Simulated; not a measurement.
Results of a calculation; reference values are marked as such.
Isoelectronic series with 27 electrons, each ion in its NIST ground configuration. Level of theory: scalar-relativistic Kohn-Sham, SCAN, spin-polarised, spherical densities, finite nucleus; open shells are filled with parallel spins first (spin-orbit coupling, left out, can overturn this in heavy ions); meta-GGA in the generalised Kohn-Sham scheme; Fermi nuclear charge, rms radius of each element as measured or else 0.836 A^(1/3) + 0.57 fm (a radial shooting solver on a logarithmic mesh with Libxc functionals). Total energies (hartree) and mean radii <r> (bohr):

ion    configuration  E (hartree)  3d down   3d up  3p down   3p up
Eu36+       [Ar] 3d9  -10042.1906   0.2167  0.2166   0.2404  0.2402
Er41+       [Ar] 3d9  -11954.5420   0.1957  0.1956   0.2176  0.2174
Ta46+       [Ar] 3d9  -14061.4075   0.1783  0.1782   0.1984  0.1983
Pt51+       [Ar] 3d9  -16373.0587   0.1637  0.1636   0.1822  0.1821
Bi56+       [Ar] 3d9  -18901.6935   0.1513  0.1512   0.1682  0.1681
Ra61+       [Ar] 3d9  -21661.7023   0.1405  0.1404   0.1559  0.1558
Np66+       [Ar] 3d9  -24671.6813   0.1311  0.1310   0.1452  0.1451
Cf71+       [Ar] 3d9  -27952.7097   0.1228  0.1228   0.1356  0.1355
Lr76+       [Ar] 3d9  -31532.0246   0.1155  0.1154   0.1270  0.1270
Hs81+       [Ar] 3d9  -35445.2147   0.1089  0.1088   0.1193  0.1192

Cost: 10 timed runs behind this needed 0.13 to 0.16 s of wall time each (median 0.14 s), on one thread (processor not recorded).
